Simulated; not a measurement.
Reaction (hydrogen abstraction from the In–H bond): `C[O][InH][O]C` + `[CH3]`• → `C[O][In][O]C`• + CH₄

Calculated with an electronic-structure code (gas phase, PBE0-D4/def2-TZVP geometries, no zero-point term in ΔE). CCSD(T)/CBS is the MP2 limit (def2-TZVPP, def2-QZVPP) plus CCSD(T) − MP2 in def2-TZVPP, frozen cores. This one scheme is used for every species. Functionals use def2-TZVPP. HSE06 is defined as in plane-wave codes. No spin–orbit coupling; open shells (•) take unrestricted orbitals. def2 core potentials past Kr. For In outer-core shells are correlated without core-valence functions, which leaves a few kJ/mol of doubt a bond. Each species was taken in one conformer, which may not be the lowest.

```
      level  ΔE (kcal/mol)
        PBE          -45.9
      HSE06          -41.9
    LC-ωPBE          -36.6
HF/def2-SVP          -32.6
```

Q: What does CCSD(T)/CBS give? (Best estimate.)

A: the program gave: -38.5 kcal/mol. The listed levels differ from it by -7.4, -3.4, 1.9, 5.9 kcal/mol.

Largest T1 diagnostic among the species: 0.022.

Leaving LDA and LC-ωPBE aside and taking each functional with its dispersion term where it has one, the values, not all of them listed here, spread over 8.5 kcal/mol, from BLYP-D4 to r2SCAN0-D4. LDA lies −2.0 kcal/mol from PBE without D4. In def2-TZVPP, CCSD(T) changes the Hartree–Fock value by −7.5 kcal/mol (the triples alone add −1.2 kcal/mol) and MP2 changes it by −9.0 kcal/mol.

CCSD(T)/CBS has its own doubt, a few kJ/mol and more with outer-core shells, so smaller differences from it don't rank the levels.

Wall times of runs on species here (4 to 12 atoms): BLYP-D4/def2-TZVPP single point (4 runs), 0.25 to 6 s each on 2 to 4 threads, plus one NVIDIA H100 GPU for one of the runs; PBE0-D4/def2-TZVP vibrational analysis (4 runs), 1.7 s to 3.9 min each on 2 to 4 threads, plus one NVIDIA H100 GPU for one of the runs. The processor was Arm Neoverse V1 (where recorded). Some hosts and some GPUs were shared, so the times are rough. The program was a development build.
